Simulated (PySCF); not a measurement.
A side-by-side comparison of computed properties.

First species: C5H6F2N2.
SMILES: `CCn1nc(F)cc1F`

Second species: 3-methyl-2-pentanone, C6H12O.
SMILES: `CC[C@@H](C)C(C)=O`

Levels: wB97X-D/def2-SVPD for dipole moment, HOMO energy, LUMO energy, HOMO–LUMO gap, static isotropic polarisability and electronic spatial extent ⟨r²⟩ about the centre of nuclear charge; TDDFT wB97X-D/def2-SVPD for lowest singlet excitation; TDA wB97X-D/def2-SVPD for lowest triplet excitation (Tamm–Dancoff); GFN2-xTB for rotational constant A and rotational constant C. Geometries: GFN2-xTB. All species are isolated and taken at one optimised geometry, non-relativistic unless stated. Electronic properties by PySCF.

Dipoles, sizes and rotational constants follow the conformer. The torsions of the flexible species, by atom-mapped SMILES:
- `[CH3:1][CH2:2][n:3]1[n:4][c:5]([F:6])[cH:7][c:8]1[F:9]`: C1–C2–N3–N4 -89°
- `[CH3:1][CH2:2][C@@H:3]([CH3:4])[C:5]([CH3:6])=[O:7]`: C1–C2–C3–C4 173°, C2–C3–C5–C6 141°

```csv
property,column X,column Y
dipole moment,2.80 D,2.86 D
HOMO energy,-9.19 eV,-9.07 eV
LUMO energy,2.02 eV,1.44 eV
HOMO–LUMO gap,11.21 eV,10.51 eV
lowest singlet excitation,6.93 eV,4.48 eV
lowest triplet excitation (Tamm–Dancoff),4.90 eV,3.97 eV
static isotropic polarisability,71.5 au,74.9 au
electronic spatial extent ⟨r²⟩ about the centre of nuclear charge,1189 bohr²,875 bohr²
rotational constant A,2.725 GHz,3.064 GHz
rotational constant C,0.932 GHz,1.673 GHz
```

**Question.** Which column belongs to which species?

**Answer.** Column X is the first species and column Y the second. The first has 15 atoms and 68 electrons, the second 19 and 56.

**Question.** How does each property change from the first species to the second?

**Answer.** dipole moment +0.06 D; HOMO energy +0.12 eV; LUMO energy -0.58 eV; HOMO–LUMO gap -0.70 eV; lowest singlet excitation -2.45 eV; lowest triplet excitation (Tamm–Dancoff) -0.93 eV; static isotropic polarisability +3.4 au; electronic spatial extent ⟨r²⟩ about the centre of nuclear charge -314 bohr²; rotational constant A +0.339 GHz; rotational constant C +0.741 GHz.

On the first: No computed singlet falls in the visible range (750 to 380 nm, 1.65 to 3.26 eV); S1 lies 3.67 eV above its blue end. The polarisability is 10.59 Å³ as a volume (1 au = 0.148185 Å³), or 1.05 au for each of the 68 electrons.

On the second: No computed singlet falls in the visible range (750 to 380 nm, 1.65 to 3.26 eV); S1 lies 1.22 eV above its blue end. A dipole of 2.86 D is allowed in C1, and pure rotational transitions are dipole-allowed.

Run times: of two timed runs behind this (TDDFT wB97X-D/def2-SVPD; inputs of 15 to 19 atoms), the shorter took 57 s of wall time and the longer 2.3 min, on one thread (processor not recorded).
